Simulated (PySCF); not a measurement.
Solvent effects on NMR parameters

Cartesian coordinates in Å; atom numbers follow the order of the lines, from 1:
```xyz
17

F     0.4348    1.7184    1.5647
C     0.2134    1.2449    0.2789
C    -1.2451    1.3335   -0.0279
C    -1.9815    0.2987   -0.4368
C    -1.4200   -1.0686   -0.6368
C     0.0168   -1.1839   -0.2670
C     0.7524   -0.1509    0.1553
C     2.1993   -0.3362    0.5160
F     2.4106   -0.2074    1.8253
F     2.9607    0.5810   -0.0993
F     2.6575   -1.5396    0.1572
H     0.7877    1.9140   -0.3890
H    -1.6957    2.3201    0.1121
H    -3.0471    0.4389   -0.6419
H    -1.5523   -1.3864   -1.6890
H    -2.0062   -1.8078   -0.0589
H     0.4868   -2.1667   -0.3589
```

GIAO PBE0/pcSseg-1 in PySCF 2.14.0 with density-fitted response routines on one PBE0-D3(BJ)/def2-SVP conformer, non-relativistic, equivalent nuclei averaged. Solvents enter as an IEF-PCM continuum (acetone with ε = 20.5, acetonitrile with ε = 35.7) around the gas-phase geometry. Shifts are referred to CFCl3, TMS computed in the same medium.

Gas phase, δ in ppm: F9/F10/F11 -82.1, F1 -183.8, C6 139.4, C4 134.9, C7 134.4, C3 133.4, C8 128.1, C2 78.9, C5 30.3, H17 6.78, H13 6.30, H14 6.18, H12 5.63, H16 2.98. Dipole moment 4.25 D.

Problem. How does each δ change in the continuum?

Solution. 
| atoms | environment | Δδ, acetone | Δδ, acetonitrile |
| --- | --- | --- | --- |
| F9/F10/F11 | fluorine of a CF3 group | +0.8 | +0.9 |
| F1 | fluorine on an sp3 carbon | -3.4 | -3.5 |
| C6 | alkene CH | +6.6 | +6.9 |
| C4 | alkene CH | +4.9 | +5.1 |
| C7 | fully substituted alkene carbon | -2.7 | -2.8 |
| C3 | alkene CH | -1.9 | -1.9 |
| C8 | CF3 carbon | +1.6 | +1.7 |
| C2 | allylic sp3 CH bonded to F | +1.8 | +1.9 |
| C5 | allylic sp3 CH2 | +1.5 | +1.6 |
| H17 | hydrogen on an alkene CH | +0.36 | +0.38 |
| H13 | hydrogen on an alkene CH | +0.05 | +0.05 |
| H14 | hydrogen on an alkene CH | +0.34 | +0.35 |
| H12 | hydrogen on an allylic sp3 CH bonded to F | +0.19 | +0.20 |
| H16 | hydrogen on an allylic sp3 CH2 | +0.26 | +0.27 |

Changes are relative to the gas phase. The dipole moment becomes 5.41 D in acetone, 5.46 D in acetonitrile.

Problem. Which of the listed nuclei move most (in ppm), and what does the model miss?

Solution. C6 (alkene CH, +6.9 ppm) in acetonitrile. A continuum only polarises the solute; specific hydrogen bonds, the anisotropy of aromatic solvents and changes of geometry or conformer are outside it.

Timing: 3 timed runs behind this (PBE0/pcSseg-1 NMR shielding; inputs of 17 atoms) took 18 to 54 s of wall time each, on 1 to 2 threads of Intel Xeon Platinum 8488C or Intel Xeon Platinum 8581C. The hosts were shared with other jobs, which can slow a run.
